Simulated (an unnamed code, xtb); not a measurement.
One start relaxed at several levels (xtb for GFN2-xTB, else the unnamed code in def2-TZVP with def2 ECPs; correlated levels with the program's default frozen cores; the unnamed code runs unrestricted): SnH3, start shape: trigonal planar.

```xyz
4

Sn     0.0000     0.0000     0.0000
H     -0.0905     1.2620    -1.1584
H     -1.3654    -0.3750     0.9683
H      1.4560    -0.8869     0.1901
```
Charge 0, spin multiplicity 2.

The start has about D3h symmetry, which a relaxation tends to keep; saddle points are then followed down their imaginary modes, and whether a run stops on one can hang on numerical noise. Bonds are judged by distance (1.2 times the sum of covalent radii, 1.32 for bridging hydrogen, 1.5 where pieces are held stiffly; atoms across a flat four-ring of two O, N, S or halogen bridges, and doubly bridged s-block atoms, are not joined).

The multiplicity alone is fixed; the levels may sit in different spatial states.

```csv
level,first stationary point,lowering from it (kcal/mol),final structure,point group,Sn–H bonds (Å),lowest mode (cm⁻¹),"rough cost (core-s, shared machine)"
GFN2-xTB,minimum,0.0,"same bonds, pyramidal, angles summing to 304°",C3v,1.795,588,-
HF,"first-order saddle, 863i cm⁻¹",9.5,"same bonds, pyramidal, angles summing to 329°",C3v,1.711,707,30
MP2,"first-order saddle, 646i cm⁻¹",6.1,"same bonds, pyramidal, angles summing to 331°",C3v,1.691,639,80
CCSD(T),"first-order saddle, 685i cm⁻¹",6.5,"same bonds, pyramidal, angles summing to 330°",C3v,1.705,631,1000
```

Spin–orbit coupling is left out, which matters for heavy atoms.
GFN2-xTB: The run left the plane of its flat start without a push: numerical noise or an electronic solution of lower symmetry broke it.
GFN2-xTB: This xTB method has no spin polarisation; the multiplicity only sets the occupations.
HF: At the end point <S²> = 0.75.
MP2, CCSD(T): At the end point <S²> of the reference = 0.75.
CCSD(T): Frozen orbitals beyond the core potentials: 4.
